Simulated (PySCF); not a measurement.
**Question.** What does the HF/def2-SV(P) structure of `C=C/C(C=O)=C/C=C\N` look like in three dimensions?

**Answer.** 
```xyz
18
C7H9NO angstrom
C      3.261    0.415    0.422
C      1.960    0.621    0.239
C      0.962   -0.235   -0.437
C      1.431   -1.433   -1.179
O      0.745   -2.260   -1.689
C     -0.342    0.120   -0.374
C     -1.507   -0.527   -0.940
C     -2.764   -0.065   -0.798
N     -3.210    1.056   -0.156
H      3.857    1.151    0.949
H      3.788   -0.465    0.077
H      1.548    1.540    0.647
H      2.523   -1.529   -1.257
H     -0.537    1.033    0.181
H     -1.370   -1.427   -1.513
H     -3.560   -0.623   -1.277
H     -4.182    1.104    0.068
H     -2.612    1.530    0.489
```

Orientation and origin are arbitrary. Atoms count from 1 in this order. Of the pairs four or more bonds apart, O5···H15 is among the closest relative to their van der Waals radii: 2.28 Å, 84 % of the sum of Bondi's values. The C–C distances run from 1.330 Å (C1=C2, drawn double) to 1.485 Å (C3–C4, drawn single), a spread of 0.155 Å. N9 (enamine nitrogen) has angles 119.9°, 117.6° and 114.5°, sum 351.9°, 0.18 Å off the plane of its three neighbours.

Bonds between heavy atoms (Å): C1=C2 1.330, C2–C3 1.479, C3–C4 1.485, C4=O5 1.189, C3=C6 1.353, C6–C7 1.447, C7=C8 1.347, C8–N9 1.366.

Theory: PySCF 2.14.0, HF/def2-SV(P) geometry optimisation, gas phase.

HF/def2-SV(P) frequencies: not computed here. The numbers are those of one conformer (C1–C2–C3–C4 -8°, C2–C3–C4–O5 174°, C3–C6–C7–C8 180°).

The HF/def2-SV(P) geometry optimisation behind this (18 atoms in its input) took 2.2 min of wall time on one thread of Arm Neoverse N1, with a peak memory of 0.57 GiB. The host was shared with other jobs.
